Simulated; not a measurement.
The numbers below are computed, except where a source is named.
Neutral strontium, configuration [Kr] 5s1.5 4d0.5 (fractional occupations, a model configuration). Code: a radial shooting solver on a logarithmic mesh with Libxc functionals. Model: Dirac Kohn-Sham, PBE, spin-unpolarised, spherical densities, point nucleus; open shells fill j = l - 1/2 first.

Spin-orbit splittings of the eigenvalues, e(l+1/2) - e(l-1/2), with zeta = 2 splitting/(2l+1) and mean radii in bohr:

shell  occ.  splitting (eV)  zeta (eV)  <r> j=l-1/2  <r> j=l+1/2
2p        6           68.41      45.61       0.1475       0.1517
3p        6           10.49      6.991       0.4913       0.5018
3d       10           1.830     0.7320       0.4961       0.4998
4p        6           1.152     0.7680        1.550        1.584
4d      0.5         0.04076    0.01630        3.777        3.841
5p        0         0.05648    0.03765        6.055        6.176

Cost: the calculation behind this took 0.18 s (wall time) on one thread (processor not recorded).
